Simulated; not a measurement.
Polarisabilities and homonuclear dispersion coefficients (atomic units). All-electron calculation, scalar-relativistic Kohn-Sham, exchange-only LDA, spin-unpolarised, spherical densities, finite nucleus; Fermi nuclear charge, rms radius of each element as measured or else 0.836 A^(1/3) + 0.57 fm. Program: a radial shooting solver on a logarithmic mesh with Libxc functionals. Response by self-consistent Sternheimer equations with the Hartree and adiabatic exchange-only LDA kernel, the relativistic mass of each level held fixed and spin-orbit coupling left out. For heavy and open-shell atoms this level of theory can miss by tens of per cent. "Uncoupled" leaves out the induced potential. Quadrupole and octupole values are given only where no p, d or f shell is open.

species,configuration,alpha1 (bohr^3),"alpha1, uncoupled",alpha2 (bohr^5),alpha3 (bohr^7),C6,C8,recommended alpha1
Ac+,[Rn] 7s2,100.4,182.1,2731,36370,1434,135900,-
Co,[Ar] 3d7 4s2,52.26,97.84,-,-,442.1,-,55 +/- 4
Si,[Ne] 3s2 3p2,52.87,77.52,-,-,452.4,-,37.3 +/- 0.7
Sb,[Kr] 4d10 5s2 5p3,57.30,88.58,-,-,648.4,-,43 +/- 2
Fe2+,[Ar] 3d6,4.459,5.641,-,-,13.17,-,-
Es+,[Rn] 5f11 7s1,50.20,89.16,-,-,444.2,-,-
Zn,[Ar] 3d10 4s2,39.14,70.61,357.3,6209,285.9,14330,38.67 +/- 0.3
Hs3+,[Rn] 5f14 6d4 7s1,13.38,23.06,-,-,103.3,-,-

Recommended values: Schwerdtfeger and Nagle, table of static dipole polarisabilities (2023 update), measured or computed.

Beside tabulated values, note that spin-unpolarised runs miss the spin-polarisation part of the exchange energy of open shells.

Time and hardware: 8 timed runs behind this needed 0.55 to 7.8 s of wall time each (median 1.2 s), on one thread (processor not recorded).
